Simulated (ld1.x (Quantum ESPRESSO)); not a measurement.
# vanadium: TM pseudisation with LDA (PZ), scalar-relativistic reference atom.

ld1.x (Quantum ESPRESSO) 7.5 input, shortened:

```
&input
   title='V', zed=23., rel=1, dft='PZ', iswitch=3,
   config='[Ar] 3d3 4s2 4p0'
 /
 &inputp
   pseudotype=2, tm=.true., lloc=2,
   nlcc=.false.
 /
3
3S  1  0   2.00   0.00  1.00  1.00  0.0
3P  2  1   6.00   0.00  1.70  1.70  0.0
3D  3  2   3.00   0.00  1.20  1.20  0.0
 &test
   configts(1)='3s2 3p6 3d3 4s2 4p0'
 /
```

Occupied shells without a wave of their own: 4s. They enter only through the test configuration that unscreens the potential.

All-electron outer shells of the reference configuration (LDA (PZ), scalar-relativistic, ld1.x):

```csv
shell,level (eV),outermost node (bohr),outermost maximum (bohr)
2s,-601.09,0.09,0.26
2p,-502.84,–,0.21
3s,-69.83,0.38,0.82
3p,-43.95,0.35,0.84
3d,-5.38,–,0.88
4s,-4.85,1.17,2.72
4p,-1.53,1.30,3.63
```

(1) Estimate the cutoffs (Ry, on a coarse ladder) from which the occupation-weighted sum of valence levels, in a spherical-Bessel basis at the reference potential, stays within 10 and 1 mRy of its value at 400 Ry.

(2) Does the potential have ghost states?

(3) Tests: 3s2 3p6 3d3 4s1 4p0; 3s2 3p6 3d3 4s0 4p0; 3s2 3p6 3d2 4s0 4p0; 3s2 3p6 3d2 4s2 4p0; 3s2 3p5 3d3 4s2 4p0; 3s1 3p6 3d3 4s2 4p0; 3s2 3p6 3d3 4s0 4p1. Which has the largest error in its energy relative to the reference configuration, and how large is it?

## Answers

(1) 140 Ry and 230 Ry.

(2) No extra level below or beside the all-electron valence levels (s, p, d, f tested).

(3) 3s2 3p6 3d2 4s0 4p0, with -723 meV (all-electron minus pseudo) on +51.64 eV.

Time and hardware: the run behind this took 1.5 s (wall time) on one thread (processor not recorded).
